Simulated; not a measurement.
Reactions of BH$_{7}$N$_{2}$OSi (`NB(N)O[SiH3]`).

Program: an electronic-structure code. Geometries: PBE0-D4/def2-TZVP. ΔE: electronic, gas phase. CCSD(T)/CBS is the MP2 limit (def2-TZVPP, def2-QZVPP) plus CCSD(T) − MP2 in def2-TZVPP, frozen cores. This one scheme is used for every species, atoms too. DFT in def2-TZVPP. Open shells (•) are unrestricted, without spin–orbit coupling. Spin–orbit coupling would lower the free atoms: a little for B, O, Si. For Ga outer-core shells are correlated without core-valence functions, so the limit isn't a true one: a few kJ/mol of doubt a bond, and 10 to 20 or more in all where bonds break to atoms. Scalar relativity is left out up to krypton. One conformer a species, not always the lowest.

```tsv
reaction	B2PLYP (eV)
`NB(N)O[SiH3]` → B• + 7 H• + 2 N• + O• + Si•	46.53
`NB(N)O[SiH3]` + `F[SiH2]P` → `F[SiH2]P[SiH3]` + `NB(N)O`	0.76
`NB(N)O[SiH3]` + `[OH][GaH][F]` → `[F][GaH][O][SiH3]` + `NB(N)O`	-0.10
`NB(N)O[SiH3]` + HCl → `NB(N)Cl` + silanol	0.22
`NB(N)O[SiH3]` + `C=C[SiH](C)O` → `C=C[SiH](C)O[SiH3]` + `NB(N)O`	-0.12
`NB(N)O[SiH3]` + H₂S → `NB(S)O[SiH3]` + NH₃	0.28
`NB(N)O[SiH3]` + `COB(N)O` → `COB(N)O[SiH3]` + `NB(N)O`	0.07
`NB(N)O[SiH3]` + CH₃OH → `COB(N)O[SiH3]` + NH₃	-0.38
`NB(N)O[SiH3]` + silanol → `NB(O[SiH3])O[SiH3]` + NH₃	-0.36
`NB(N)O[SiH3]` + H₂ → `NBO[SiH3]` + NH₃	0.54
```

**Question.** Give the CCSD(T)/CBS values in the same order. (Estimate.)

**Answer.** The calculation gave: 46.88, 0.69, -0.09, 0.24, -0.14, 0.24, 0.07, -0.39, -0.39, 0.58 eV.

Largest T1 diagnostic: 0.015, for `[OH][GaH][F]`.

Wall times of runs on species here (2 to 16 atoms): PBE0-D4/def2-TZVPP single point (20 runs), 0.05 to 8 s each on 2 to 4 threads, plus one NVIDIA H100 GPU for 3 of the runs; PBE0-D4/def2-TZVP vibrational analysis (18 runs), 0.15 s to 7.6 min each on 2 to 4 threads, plus one NVIDIA H100 GPU for 3 of the runs. They ran on various AMD EPYC and Arm Neoverse processors (where recorded). Some hosts and some GPUs were shared with other jobs. The program was a development build.
